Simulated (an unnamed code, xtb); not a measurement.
One start relaxed at several levels (xtb for GFN2-xTB, else the unnamed code in def2-TZVP; the unnamed code runs restricted): H8O2Si3 (intended: SMILES O[SiH2][SiH2][SiH2]O), bond Si3-H9 stretched by 1.4 A.

```xyz
13

O     -0.1172    -1.3351     2.8509
Si    -0.6925    -0.9866     1.2721
Si     0.7736     0.3227     0.2140
Si     0.0033     0.7665    -1.8339
O     -1.5263     1.5355    -1.7159
H      0.7023    -1.8717     2.7055
H     -1.9848    -0.2913     1.3621
H     -0.8608    -2.2384     0.5190
H      3.3011    -1.0239     0.0222
H      0.9356     1.5793     0.9599
H     -0.1393    -0.4923    -2.5801
H      0.9481     1.6499    -2.5336
H     -1.3430     2.3856    -1.2422
```
Charge 0, spin multiplicity 1.

Bonds are judged by distance (1.2 times the sum of covalent radii, 1.32 for bridging hydrogen, 1.5 where pieces are held stiffly; atoms across a flat four-ring of two O, N, S or halogen bridges, and doubly bridged s-block atoms, are not joined).

```tsv
level	first stationary point	lowering from it (kcal/mol)	final structure	point group	O–Si bonds (Å)	Si–Si bonds (Å)	O–H bonds (Å)	lowest mode (cm⁻¹)	rough cost (core-s, shared machine)
GFN2-xTB	very flat minimum (lowest mode 14 cm⁻¹; its symmetry is not resolved)	0.0	same bonds	C1	1.632 to 1.634	2.305 to 2.316	0.952	14	-
PBE	minimum	0.0	same bonds	C1	1.673 to 1.674	2.358 to 2.361	0.969	34	300
PBE0	minimum	0.0	same bonds	C1	…	…	…	35	700
```

Estimate the withheld PBE0 entries.


- PBE0, O–Si bonds (Å): 1.654
- PBE0, Si–Si bonds (Å): 2.349 to 2.351
- PBE0, O–H bonds (Å): 0.958
